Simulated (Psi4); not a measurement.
Cs (SMILES [Cs]), doublet (core potentials on Cs).

Psi4 was given this input:
```
memory 2 GB

molecule mol {
0 2
Cs    0.000000    0.000000    0.000000
}

set {
  basis def2-sv(p)
  reference rohf
}

energy('scf')
print_variables()
```

Question: What does this run give for the dipole moment, total energy, number of basis functions?

Answer: 
The dipole moment comes out as 0.00 D, the total energy is -19.855057 Ha and the number of basis functions comes out as 24.

These values belong to the state on which the SCF converged, which isn't shown to be the lowest.
